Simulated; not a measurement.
Single points on `CCC(Cl)CC(Cl)CC(Cl)CC(Cl)CC(Cl)CC(Cl)CC(C)Cl`.

```yaml
crystal:
  periodic: [false, false, false]
  atoms:
    - {symbol: C, position_ang: [6.150514, -1.069627, 2.493771]}
    - {symbol: C, position_ang: [5.542042, 0.100310, 1.722846]}
    - {symbol: C, position_ang: [5.572870, -0.072569, 0.206488]}
    - {symbol: Cl, position_ang: [4.575127, -1.557812, -0.261932]}
    - {symbol: C, position_ang: [5.201415, 1.143001, -0.651350]}
    - {symbol: C, position_ang: [3.878059, 1.896259, -0.473670]}
    - {symbol: Cl, position_ang: [3.851228, 2.835577, 1.095595]}
    - {symbol: C, position_ang: [2.578079, 1.098699, -0.576713]}
    - {symbol: C, position_ang: [2.376535, 0.405073, -1.923166]}
    - {symbol: Cl, position_ang: [2.394598, 1.634312, -3.278876]}
    - {symbol: C, position_ang: [1.136272, -0.494759, -1.980654]}
    - {symbol: C, position_ang: [-0.147674, -0.032467, -1.289054]}
    - {symbol: Cl, position_ang: [-0.701053, 1.567824, -1.974316]}
    - {symbol: C, position_ang: [-1.236673, -1.106155, -1.383676]}
    - {symbol: C, position_ang: [-2.452877, -0.918480, -0.465480]}
    - {symbol: Cl, position_ang: [-3.121226, -2.587739, -0.088612]}
    - {symbol: C, position_ang: [-3.550713, -0.023104, -1.035126]}
    - {symbol: C, position_ang: [-4.593085, 0.530775, -0.061496]}
    - {symbol: Cl, position_ang: [-3.734774, 1.491634, 1.249710]}
    - {symbol: C, position_ang: [-5.547818, -0.467681, 0.586239]}
    - {symbol: C, position_ang: [-6.687824, 0.163354, 1.379642]}
    - {symbol: C, position_ang: [-7.578598, -0.859257, 2.067816]}
    - {symbol: Cl, position_ang: [-7.715298, 1.197395, 0.264880]}
    - {symbol: H, position_ang: [7.207082, -1.243735, 2.199991]}
    - {symbol: H, position_ang: [5.590245, -2.006151, 2.301374]}
    - {symbol: H, position_ang: [6.132357, -0.876990, 3.584639]}
    - {symbol: H, position_ang: [4.502204, 0.294679, 2.055284]}
    - {symbol: H, position_ang: [6.096812, 1.038374, 1.944412]}
    - {symbol: H, position_ang: [6.595102, -0.377153, -0.099265]}
    - {symbol: H, position_ang: [5.261314, 0.844428, -1.720448]}
    - {symbol: H, position_ang: [6.018015, 1.883563, -0.508486]}
    - {symbol: H, position_ang: [3.852734, 2.684361, -1.251207]}
    - {symbol: H, position_ang: [1.736300, 1.797009, -0.395255]}
    - {symbol: H, position_ang: [2.548995, 0.318669, 0.213060]}
    - {symbol: H, position_ang: [3.247412, -0.238967, -2.145038]}
    - {symbol: H, position_ang: [0.923748, -0.750035, -3.039207]}
    - {symbol: H, position_ang: [1.429346, -1.444693, -1.478760]}
    - {symbol: H, position_ang: [0.053438, 0.187045, -0.220695]}
    - {symbol: H, position_ang: [-0.749487, -2.058371, -1.088791]}
    - {symbol: H, position_ang: [-1.559395, -1.232476, -2.438966]}
    - {symbol: H, position_ang: [-2.126408, -0.519828, 0.517217]}
    - {symbol: H, position_ang: [-3.039918, 0.843512, -1.502270]}
    - {symbol: H, position_ang: [-4.078641, -0.562828, -1.852159]}
    - {symbol: H, position_ang: [-5.197467, 1.290881, -0.596547]}
    - {symbol: H, position_ang: [-5.973008, -1.109258, -0.216739]}
    - {symbol: H, position_ang: [-4.986004, -1.146295, 1.261757]}
    - {symbol: H, position_ang: [-6.270732, 0.883342, 2.112591]}
    - {symbol: H, position_ang: [-8.022596, -1.559041, 1.330553]}
    - {symbol: H, position_ang: [-8.401249, -0.363918, 2.618012]}
    - {symbol: H, position_ang: [-6.979291, -1.450700, 2.792110]}
basis:
  gaussian: {orbitals: def2-TZVP, fitting: {mean_field: def2-universal-jkfit}, initial_orbitals: start.molden}
hamiltonian: {xc: pbe, dispersion: d4}
scf: {omitted_lower_state_checks: [starts]}
output: {orbitals: {seedname: orbitals}}
```

The file start.molden holds the orbitals of an earlier run on this structure, at another level or in another basis.

```sh
$ dft run in.yaml --threads 2 --pin off --events-out ev --progress --plain --max-ram 32768MiB --backend cuda --devices 0, --max-vram 18GiB
```

Shortened log:

```
Functional definition: PBE
2582 factors; integrals over basis functions are off by at most 3.6e-1 eV
mean field evaluation 1: about -104641.8954 eV, gradient 2.7e1 eV
mean field evaluation 2: about -104642.3797 eV, gradient 5.5e-1 eV
mean field evaluation 4: about -104642.3983 eV, gradient 1.8e-3 eV
mean field -104642.39833466 eV, -3845.5372096338 hartree, gradient 3.1e-5 eV, S^2 0.000000; 0 other end points of the search recorded, 0 dependent functions left out
reference -104642.39843107 eV, -3845.5372131766 hartree; 121, 121 occupied and 796, 796 virtual orbitals, 2582 factors
Total energy: -104644.28465859 eV, -3845.6065307594 hartree
Checks for a lower state left out: starts
```

It took 8 s on 2 threads of AMD EPYC 7R13 on a shared host and a share (18 GiB) of an NVIDIA H100 80GB HBM3.

The first input with `gaussian: {orbitals: def2-SVP, initial_orbitals: start.molden}`, `hamiltonian: {xc: pbe}`, `correlation: {method: rpa}` and without the key `output` (abridged; 13 s):

```
Functional definition: PBE
mean field -104594.00527761 eV, -3843.7587975891 hartree, gradient 6.7e-6 eV, S^2 0.000000
51 core orbitals not correlated: weight in the atoms' cores, before any rotation towards them, 1.000 or more for the frozen orbitals, at most 0.000 for the correlated occupied ones
Total energy: -104538.51764423 eV, -3841.7196646731 hartree
Checks for a lower state left out: starts
```

First input, but with `hamiltonian: {xc: pbe0, dispersion: d4}`, `output: {forces: true, orbitals: {seedname: orbitals}}` (abridged; 13 s):

```
Functional definition: PBE0
mean field -104652.22065870 eV, -3845.8981733842 hartree, gradient 2.6e-5 eV, S^2 0.000000
Total energy: -104653.86355724 eV, -3845.9585487920 hartree
Atom 0 force     0.087967    -0.225786     0.056230 eV/Å
Atom 1 force    -0.188247     0.321236     0.076831 eV/Å
Atom 2 force     0.215939    -0.244149    -0.056482 eV/Å
Atom 3 force     0.296364     0.432029     0.136018 eV/Å
Atom 4 force     0.175973     0.091108    -0.179343 eV/Å
Atom 5 force    -0.038013     0.222293    -0.153656 eV/Å
Atom 6 force    -0.006902    -0.263791    -0.468035 eV/Å
Atom 7 force    -0.220502     0.002822     0.234946 eV/Å
Atom 8 force     0.262298    -0.045770    -0.118809 eV/Å
Atom 9 force     0.019270    -0.369039     0.370250 eV/Å
Atom 10 force    -0.042725    -0.269273    -0.150394 eV/Å
Atom 11 force     0.014339     0.248119     0.260277 eV/Å
Atom 12 force     0.129589    -0.487538     0.203885 eV/Å
Atom 13 force     0.050933    -0.282811    -0.213775 eV/Å
Atom 14 force     0.022577     0.078461     0.328503 eV/Å
Atom 15 force     0.218718     0.477500    -0.143485 eV/Å
Atom 16 force     0.038925     0.025219    -0.301352 eV/Å
Atom 17 force    -0.151769     0.298512     0.028079 eV/Å
Atom 18 force    -0.258238    -0.283164    -0.399152 eV/Å
Atom 19 force     0.053056    -0.348007    -0.043067 eV/Å
Atom 20 force     0.108795     0.294909     0.108911 eV/Å
Atom 21 force    -0.121155    -0.157890     0.036307 eV/Å
Atom 22 force     0.289502    -0.321517     0.330177 eV/Å
Atom 23 force    -0.507653     0.104411     0.127715 eV/Å
Atom 24 force     0.276149     0.461894     0.115326 eV/Å
Atom 25 force    -0.005078    -0.064112    -0.540718 eV/Å
Atom 26 force     0.507272    -0.159104    -0.159069 eV/Å
Atom 27 force    -0.225435    -0.456721    -0.113959 eV/Å
Atom 28 force    -0.524020     0.140574     0.142476 eV/Å
Atom 29 force    -0.054888     0.114510     0.511537 eV/Å
Atom 30 force    -0.380731    -0.352268    -0.036962 eV/Å
Atom 31 force     0.049887    -0.369352     0.441865 eV/Å
Atom 32 force     0.419721    -0.336509    -0.082932 eV/Å
Atom 33 force     0.005477     0.374809    -0.378943 eV/Å
Atom 34 force    -0.462019     0.370645     0.066657 eV/Å
Atom 35 force     0.096690     0.140657     0.515696 eV/Å
Atom 36 force    -0.134266     0.440944    -0.211566 eV/Å
Atom 37 force    -0.101718    -0.079246    -0.546270 eV/Å
Atom 38 force    -0.206469     0.449129    -0.140917 eV/Å
Atom 39 force     0.134486     0.087748     0.509059 eV/Å
Atom 40 force    -0.159508    -0.274602    -0.506548 eV/Å
Atom 41 force    -0.282422    -0.442319     0.246596 eV/Å
Atom 42 force     0.227992     0.259342     0.421139 eV/Å
Atom 43 force     0.378250    -0.375911     0.278489 eV/Å
Atom 44 force     0.204164     0.328946     0.365985 eV/Å
Atom 45 force    -0.309740     0.373004    -0.294779 eV/Å
Atom 46 force    -0.281414    -0.367358    -0.390313 eV/Å
Atom 47 force     0.228609     0.359966     0.361920 eV/Å
Atom 48 force     0.416648    -0.231183    -0.279039 eV/Å
Atom 49 force    -0.266678     0.308631    -0.365306 eV/Å
Dipole moment:     0.631653    -0.570825     0.102183 e Å
Checks for a lower state left out: starts
```

First input, but with `hamiltonian: {xc: r2scan, dispersion: d4}` (abridged; 13 s):

```
Functional definition: r2SCAN
mean field -104685.67206686 eV, -3847.1274899600 hartree, gradient 1.6e-5 eV, S^2 0.000000
Total energy: -104686.23686534 eV, -3847.1482459211 hartree
Checks for a lower state left out: starts
```

First input, but with `hamiltonian: {xc: {name: r2SCANh}, dispersion: d4}`, `output: {forces: true, orbitals: {seedname: orbitals}}` (abridged; 17 s):

```
Functional definition: r2SCANh
mean field -104684.79651074 eV, -3847.0953138660 hartree, gradient 2.4e-5 eV, S^2 0.000000
Total energy: -104685.39359967 eV, -3847.1172564796 hartree
Atom 0 force     0.130035    -0.320177     0.111758 eV/Å
Atom 1 force    -0.237416     0.391699     0.128273 eV/Å
Atom 2 force     0.384438    -0.138094    -0.021099 eV/Å
Atom 3 force     0.192435     0.271293     0.090553 eV/Å
Atom 4 force     0.237993     0.120983    -0.249446 eV/Å
Atom 5 force    -0.037341     0.216966    -0.337629 eV/Å
Atom 6 force    -0.006450    -0.167889    -0.307082 eV/Å
Atom 7 force    -0.298346     0.007481     0.312533 eV/Å
Atom 8 force     0.344855    -0.186927    -0.040699 eV/Å
Atom 9 force     0.022549    -0.244010     0.232155 eV/Å
Atom 10 force    -0.049829    -0.354679    -0.213699 eV/Å
Atom 11 force     0.075696     0.151353     0.408914 eV/Å
Atom 12 force     0.088934    -0.333857     0.131843 eV/Å
Atom 13 force     0.059708    -0.383706    -0.287905 eV/Å
Atom 14 force     0.091847     0.256391     0.380578 eV/Å
Atom 15 force     0.140684     0.298692    -0.112395 eV/Å
Atom 16 force     0.047681     0.047030    -0.397878 eV/Å
Atom 17 force    -0.276106     0.274207    -0.119366 eV/Å
Atom 18 force    -0.174229    -0.179440    -0.269773 eV/Å
Atom 19 force     0.063267    -0.442427    -0.045714 eV/Å
Atom 20 force     0.217377     0.263838     0.274732 eV/Å
Atom 21 force    -0.190379    -0.224632     0.076745 eV/Å
Atom 22 force     0.182662    -0.224356     0.221969 eV/Å
Atom 23 force    -0.558006     0.116026     0.135265 eV/Å
Atom 24 force     0.303150     0.513812     0.126551 eV/Å
Atom 25 force    -0.004987    -0.070222    -0.598346 eV/Å
Atom 26 force     0.536988    -0.169190    -0.175897 eV/Å
Atom 27 force    -0.240077    -0.482631    -0.130084 eV/Å
Atom 28 force    -0.554396     0.146390     0.153289 eV/Å
Atom 29 force    -0.064662     0.122390     0.538226 eV/Å
Atom 30 force    -0.405813    -0.377735    -0.034440 eV/Å
Atom 31 force     0.052371    -0.393608     0.474092 eV/Å
Atom 32 force     0.446356    -0.356386    -0.093294 eV/Å
Atom 33 force     0.005958     0.391640    -0.396138 eV/Å
Atom 34 force    -0.492888     0.397375     0.066327 eV/Å
Atom 35 force     0.099084     0.149872     0.550132 eV/Å
Atom 36 force    -0.137764     0.472347    -0.215584 eV/Å
Atom 37 force    -0.109244    -0.086396    -0.573195 eV/Å
Atom 38 force    -0.217949     0.491492    -0.149520 eV/Å
Atom 39 force     0.140362     0.093772     0.537074 eV/Å
Atom 40 force    -0.164950    -0.290248    -0.535924 eV/Å
Atom 41 force    -0.299810    -0.477118     0.271757 eV/Å
Atom 42 force     0.240634     0.270407     0.447085 eV/Å
Atom 43 force     0.401925    -0.402046     0.296636 eV/Å
Atom 44 force     0.214238     0.347208     0.382788 eV/Å
Atom 45 force    -0.328739     0.402623    -0.306310 eV/Å
Atom 46 force    -0.298764    -0.392489    -0.416852 eV/Å
Atom 47 force     0.252989     0.396459     0.390599 eV/Å
Atom 48 force     0.460201    -0.253818    -0.310086 eV/Å
Atom 49 force    -0.286269     0.340338    -0.401520 eV/Å
Dipole moment:     0.641606    -0.584313     0.108881 e Å
Checks for a lower state left out: starts
```

Geometry: PBE-D4/def2-SVP.

Correlated methods freeze 51 core orbitals. Single mean-field runs in def2-TZVP are fitted with def2-universal-jkfit.
